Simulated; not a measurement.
Reaction (ligand exchange at a Ga–C bond): `B[CH]([GaH2])CO` + ethanol → `CC[O][GaH2]` + `BCCO`

Calculated with an electronic-structure code (gas phase, PBE0-D4/def2-TZVP geometries, no zero-point term in ΔE). CCSD(T)/CBS adds triple-zeta CCSD(T) − MP2 to the extrapolated MP2 energy (def2 sets, frozen cores). Functionals use def2-TZVPP. For Ga outer-core shells are correlated without core-valence functions, which leaves a few kJ/mol of doubt a bond. Scalar relativity is left out up to krypton. Each species was taken in one conformer, which may not be the lowest. Close contacts that the SMILES don't draw, and that count in the energies: O···Ga 2.13 Å in `B[CH]([GaH2])CO`.

| level | ΔE (kcal/mol) |
| --- | --- |
| PBE-D4 | 3.4 |
| PBE0 | 2.8 |
| SCS-MP2/def2-TZVPP | 2.4 |
| CCSD/def2-TZVPP | 2.4 |
| CCSD(T)/def2-TZVPP | 3.7 |
| MP2/def2-QZVPP | 4.1 |
| SCS-MP2/def2-QZVPP | 1.9 |
| HF/CBS(def2) | -6.0 |

What does CCSD(T)/CBS give? (Estimate.)

The program gave: +3.3 kcal/mol. The listed levels differ from it by 0.1, -0.5, -0.9, -0.9, 0.4, 0.8, -1.4, -9.3 kcal/mol.

Largest T1 diagnostic among the species: 0.014.

The D4 term adds +1.5 kcal/mol with B3LYP and +0.8 kcal/mol with PBE0; it sums over pairs of atoms, weighted by their polarisabilities, and B3LYP, whose exchange is more repulsive, gets the larger term. In def2-TZVPP, CCSD(T) changes the Hartree–Fock value by +8.9 kcal/mol (the triples alone add +1.3 kcal/mol) and MP2 changes it by +9.8 kcal/mol.

B3LYP here is the variant with VWN-RPA as its local correlation; programs differ in this.

CCSD(T)/CBS has its own doubt, a few kJ/mol and more with outer-core shells, so smaller differences from it don't rank the levels.

Wall-clock times of runs on species here (9 to 13 atoms): PBE-D4/def2-TZVPP single point (4 runs), 1.6 to 4 s each on 2 to 4 threads, plus one NVIDIA H100 GPU for one of the runs; PBE0-D4/def2-TZVP vibrational analysis (3 runs), 63 s to 2.6 min each on 2 to 4 threads. They ran on AMD EPYC 7R13 or Intel Xeon 6975P-C (where recorded). Some hosts and some GPUs were shared with other jobs. The program was a development build.
